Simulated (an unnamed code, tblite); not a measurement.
Spin states of [W(SMe)(CO)5]- (C₆H₃O₅SW⁻), formally d⁶, each relaxed with r2SCAN-D4/def2-SVP in the unnamed code. Electronic energies in the gas phase.

In the def2 sets W takes a core potential; there is no spin–orbit coupling. The xTB rows come from tblite. Correlated methods freeze 16 core orbitals; core or outer-core shells of W are correlated, in sets that lack core-valence functions.

Singlet geometry:

```xyz
16

W    -0.4443    0.1319   -0.7231
S     1.5377   -1.2270    0.3245
C     1.6094   -0.6756    2.0631
H     1.8097    0.4065    2.1483
H     2.4286   -1.2139    2.5700
H     0.6736   -0.8908    2.6074
C    -1.9500    1.1570   -1.5303
O    -2.8375    1.7658   -1.9934
C    -1.0440   -1.6146   -1.6316
O    -1.3782   -2.6014   -2.1391
C     0.2808    1.7989    0.2338
O     0.7075    2.7326    0.7745
C     0.7942    0.5140   -2.3213
O     1.5022    0.7247   -3.2142
C    -1.5434   -0.3570    0.9425
O    -2.1465   -0.6510    1.8890
```

Triplet geometry:

```xyz
16

W    -0.7743    0.2652    0.0817
S     1.2753   -0.4406    1.4178
C     2.5725   -0.8811    0.2152
H     2.2219   -1.7012   -0.4322
H     3.4878   -1.1949    0.7414
H     2.7978   -0.0155   -0.4289
C    -2.4114    0.8286   -0.9424
O    -3.3538    1.1528   -1.5446
C    -1.0295    1.8231    1.4248
O    -1.2083    2.7026    2.1731
C    -0.4373   -1.3188   -1.2063
O    -0.2346   -2.2035   -1.9464
C    -1.9301   -0.8414    1.3998
O    -2.6081   -1.4459    2.1348
C     0.4640    1.3397   -1.1813
O     1.1682    1.9309   -1.9067
```

Only these spin states were relaxed. A quintet, which d6 allows, wasn't run and may lie lower.

```tsv
level	triplet − singlet (kJ/mol)	lowest of these
GFN1-xTB	205.4	singlet
GFN2-xTB	191.0	singlet
```

Question: Estimate the rows for HF/def2-SVPD, MP2/def2-SVPD.

Answer: 
| level | triplet − singlet (kJ/mol) | lowest of these | remarks |
| --- | --- | --- | --- |
| HF/def2-SVPD | 221.6 | singlet | test for broken spin undecided (singlet) |
| MP2/def2-SVPD | 340.1 | singlet | test for broken spin undecided (singlet) |

The xTB methods have no spin-polarisation term.

Question: How do the metal–ligand distances follow the spin state?

Answer: 
| state | donor atoms | mean metal–ligand distance (Å) | range (Å) | Mulliken spin on the metal (PBE0) |
| --- | --- | --- | --- | --- |
| singlet | 6 | 2.140 | 1.99–2.62 | 0 |
| triplet | 6 | 2.140 | 2.01–2.55 | 0.34 |

⟨S²⟩ at PBE0-D4/def2-SVPD: singlet 0.00 (pure 0.00). The unpaired electrons of the triplet sit mostly on the ligands.

Wall time of the runs with 16 atoms in the input: r2SCAN-D4/def2-SVP relaxation in the unnamed code (2 runs), 48 to 84 s each on 4 threads; MP2/def2-SVPD single point in the unnamed code (2 runs), 22 s to 2.2 min each on 4 threads. They ran on Arm Neoverse V2. The hosts were shared with other jobs. The unnamed code was a development build.
